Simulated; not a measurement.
Input:

Input:
```yaml
crystal:
  periodic: [false, false, false]
  atoms:
    - {symbol: Br, position_ang: [0.30417288, 0.16737293, 2.11583034]}
    - {symbol: H, position_ang: [0.46304075, 1.50685313, 2.58748325]}
    - {symbol: O, position_ang: [-0.28784014, 0.27380001, -2.22086774]}
    - {symbol: H, position_ang: [-0.42992851, -0.50429061, -2.85514524]}
    - {symbol: H, position_ang: [0.62482548, 0.25264299, -1.76745195]}
    - {symbol: O, position_ang: [1.95191515, 0.17939418, -1.00461217]}
    - {symbol: H, position_ang: [2.78134226, 0.55917397, -1.31746590]}
    - {symbol: H, position_ang: [1.94293253, 0.23083930, -0.03841493]}
    - {symbol: O, position_ang: [-2.10714909, 0.46325091, -0.44353347]}
    - {symbol: H, position_ang: [-1.83070850, 0.49473595, 0.48321012]}
    - {symbol: H, position_ang: [-2.93029201, 0.95859752, -0.52795479]}
    - {symbol: O, position_ang: [-0.65195406, -1.62590618, -3.89392613]}
    - {symbol: H, position_ang: [-0.69695696, -2.57601724, -3.73882174]}
    - {symbol: H, position_ang: [-0.77187470, -1.47384019, -4.83841130]}
    - {symbol: H, position_ang: [-1.03820608, 0.36894140, -1.53757345]}
basis:
  gaussian:
    orbitals: def2-TZVPD
hamiltonian:
  xc: {name: PBE0}
total_charge: 1
output: {forces: true}
```

### Question
Which total energy does the run end on?

### Answer
-2880.39035 Eh (PBE0/def2-TZVPD). The basis has 307 functions.

It need not be the lowest isomer of its formula.
